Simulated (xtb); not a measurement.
C4H10BO3, charge -1, singlet, geometry from GFN2-xTB (a state made from the parent by changing its charge); GFN1-xTB run with xtb.

Input for xtb:
```
$ xtb mol.xyz --gfn 1 --chrg -1 --grad --json

# file mol.xyz
18

C     -3.26261614    -0.56582763    -0.16694160
C     -2.32174130     0.63244116     0.02188148
O     -1.11347288     0.45950418    -0.63171982
B     -0.00499610    -0.02704256     0.19772690
O     -0.00985833    -0.22043756     1.44745393
O      1.11241867    -0.24184755    -0.72964608
C      2.31449291    -0.60703497    -0.14778705
C      3.28194474     0.57816771    -0.02031026
H     -4.21583913    -0.38898045     0.33242504
H     -3.43824839    -0.73980813    -1.22727908
H     -2.78977802    -1.44760489     0.25682350
H     -2.14822407     0.77225908     1.10092651
H     -2.80881659     1.54089258    -0.37898644
H      2.78439080    -1.38973032    -0.77260667
H      2.13290651    -1.02067232     0.85713264
H      4.22878189     0.25624760     0.41449614
H      2.82827336     1.33137375     0.61819856
H      3.46635318     1.01700560    -0.99952435
```

Output, abridged:

```
   ID    Z sym.   atoms
    1    6 C      1, 2, 7, 8
    2    8 O      3, 5, 6
    3    5 B      4
    4    1 H      9-18

           -------------------------------------------------
          |                Calculation Setup                |
           -------------------------------------------------

           -------------------------------------------------
          |                 G F N 1 - x T B                 |
           -------------------------------------------------

          ...................................................
          :                      SETUP                      :
          :.................................................:
          :  # basis functions                  52          :
          :  # atomic orbitals                  52          :
          :  # shells                           36          :
          :  # electrons                        48          :
          :  # halogen bonds                     0          :
          :  max. iterations                   250          :
          :  Hamiltonian                  GFN1-xTB          :
          :  restarted?                      false          :
          :  GBSA solvation                  false          :
          :  PC potential                    false          :
          :  electronic temp.          300.0000000     K    :
          :  accuracy                    1.0000000          :
          :  -> integral cutoff          0.2500000E+02      :
          :  -> integral neglect         0.1000000E-07      :
          :  -> SCF convergence          0.1000000E-05 Eh   :
          :  -> wf. convergence          0.2000000E-04 e    :
          :  Broyden damping             0.4000000          :
          :  net charge                         -1          :
          :  unpaired electrons                  0          :
          ...................................................

 iter      E             dE          RMSdq      gap      omega  full diag
   1    -29.7681331 -0.297681E+02  0.843E+00    8.02       0.0  T
   2    -29.9778754 -0.209742E+00  0.481E+00    6.56       1.0  T
   3    -29.9792910 -0.141564E-02  0.153E+00    5.94       1.0  T
   4    -29.9808074 -0.151638E-02  0.256E-01    6.25       1.0  T
   5    -29.9817717 -0.964306E-03  0.111E-01    6.09       1.0  T
   6    -29.9819934 -0.221712E-03  0.242E-02    6.15       1.0  T
   7    -29.9820045 -0.110753E-04  0.672E-04    6.16      35.1  T
   8    -29.9820045 -0.231285E-08  0.392E-04    6.16      60.2  T
   9    -29.9820045 -0.206299E-08  0.433E-05    6.16     544.4  T
  10    -29.9820045 -0.220872E-10  0.192E-05    6.16    1224.5  T

   *** convergence criteria satisfied after 10 iterations ***

         :::::::::::::::::::::::::::::::::::::::::::::::::::::
         ::                     SUMMARY                     ::
         :::::::::::::::::::::::::::::::::::::::::::::::::::::
         :: total energy             -29.725432299018 Eh    ::
         :: gradient norm              0.016741323529 Eh/a0 ::
         :: HOMO-LUMO gap              6.163763832194 eV    ::
         ::.................................................::
         :: SCC energy               -29.982004490555 Eh    ::
         :: -> electrostatic           0.279517385851 Eh    ::
         :: repulsion energy           0.262354792135 Eh    ::
         :: dispersion energy         -0.005782600597 Eh    ::
         :: halogen bond corr.         0.000000000000 Eh    ::
         :: add. restraining           0.000000000000 Eh    ::
         :: total charge              -1.000000000000 e     ::
         :::::::::::::::::::::::::::::::::::::::::::::::::::::

           -------------------------------------------------
          |                Property Printout                |
           -------------------------------------------------

    * Orbital Energies and Occupations

         #    Occupation            Energy/Eh            Energy/eV
      -------------------------------------------------------------
         1        2.0000           -0.5659028             -15.3990
       ...           ...                  ...                  ...
        12        2.0000           -0.3746336             -10.1943
        13        2.0000           -0.3653585              -9.9419
        14        2.0000           -0.3597500              -9.7893
        15        2.0000           -0.3569150              -9.7122
        16        2.0000           -0.3486849              -9.4882
        17        2.0000           -0.3383950              -9.2082
        18        2.0000           -0.3026482              -8.2355
        19        2.0000           -0.2940821              -8.0024
        20        2.0000           -0.2795501              -7.6069
        21        2.0000           -0.2549872              -6.9386
        22        2.0000           -0.2440705              -6.6415
        23        2.0000           -0.2272741              -6.1844
        24        2.0000           -0.2094453              -5.6993 (HOMO)
        25                          0.0170688               0.4645 (LUMO)
        26                          0.0176428               0.4801
        27                          0.0536672               1.4604
        28                          0.0541994               1.4748
        29                          0.0736405               2.0039
        30                          0.0739629               2.0126
        31                          0.0857718               2.3340
        32                          0.0865906               2.3562
        33                          0.1103135               3.0018
        34                          0.1186946               3.2298
        35                          0.1214320               3.3043
       ...                                ...                  ...
        52                          1.1166006              30.3842
      -------------------------------------------------------------
                  HL-Gap            0.2265142 Eh            6.1638 eV
             Fermi-level           -0.0961883 Eh           -2.6174 eV

  Mulliken/CM5 charges         n(s)   n(p)   n(d)
     1C    -0.10784 -0.25572   1.011  3.097  0.000
     2C     0.22305  0.15263   0.975  2.802  0.000
     3O    -0.54314 -0.57402   1.689  4.854  0.000
     4B     0.62533  0.51070   0.749  1.626  0.000
     5O    -0.76650 -0.74073   1.723  5.043  0.000
     6O    -0.54336 -0.57426   1.689  4.855  0.000
     7C     0.22251  0.15213   0.975  2.803  0.000
     8C    -0.10780 -0.25573   1.011  3.097  0.000
     9H    -0.01353  0.03799   1.014  0.000  0.000
    10H     0.00815  0.06199   0.992  0.000  0.000
    11H     0.03206  0.08752   0.968  0.000  0.000
    12H     0.00788  0.07864   0.992  0.000  0.000
    13H    -0.03572  0.02628   1.036  0.000  0.000
    14H    -0.03571  0.02623   1.036  0.000  0.000
    15H     0.00908  0.08025   0.991  0.000  0.000
    16H    -0.01335  0.03817   1.013  0.000  0.000
    17H     0.03066  0.08592   0.969  0.000  0.000
    18H     0.00821  0.06203   0.992  0.000  0.000

Wiberg/Mayer (AO) data.
largest (>0.10) Wiberg bond orders for each atom

 ---------------------------------------------------------------------------
     #   Z sym  total        # sym  WBO       # sym  WBO       # sym  WBO
 ---------------------------------------------------------------------------
     1   6 C    3.992 --     2 C    0.992     9 H    0.992    10 H    0.989
                            11 H    0.987
     2   6 C    3.953 --     3 O    1.005     1 C    0.992    13 H    0.975
                            12 H    0.965
     3   8 O    2.013 --     2 C    1.005     4 B    0.831
     4   5 B    3.292 --     5 O    1.595     3 O    0.831     6 O    0.830
     5   8 O    1.811 --     4 B    1.595
     6   8 O    2.013 --     7 C    1.005     4 B    0.830
     7   6 C    3.953 --     6 O    1.005     8 C    0.992    14 H    0.975
                            15 H    0.964
     8   6 C    3.992 --     7 C    0.992    16 H    0.992    18 H    0.989
                            17 H    0.987
     9   1 H    1.011 --     1 C    0.992
    10   1 H    1.015 --     1 C    0.989
    11   1 H    1.012 --     1 C    0.987
    12   1 H    1.032 --     2 C    0.965
    13   1 H    1.027 --     2 C    0.975
    14   1 H    1.027 --     7 C    0.975
    15   1 H    1.033 --     7 C    0.964
    16   1 H    1.011 --     8 C    0.992
    17   1 H    1.012 --     8 C    0.987
    18   1 H    1.016 --     8 C    0.989
 ---------------------------------------------------------------------------

Topologies differ in total number of bonds
Writing topology from bond orders to xtbtopo.mol

 dipole moment from electron density (au)
     X       Y       Z
   0.0048   0.0762  -0.5217  total (Debye):    1.340

           -------------------------------------------------
          | TOTAL ENERGY              -29.725432299018 Eh   |
          | GRADIENT NORM               0.016741323529 Eh/α |
          | HOMO-LUMO GAP               6.163763832194 eV   |
           -------------------------------------------------

normal termination of xtb
```
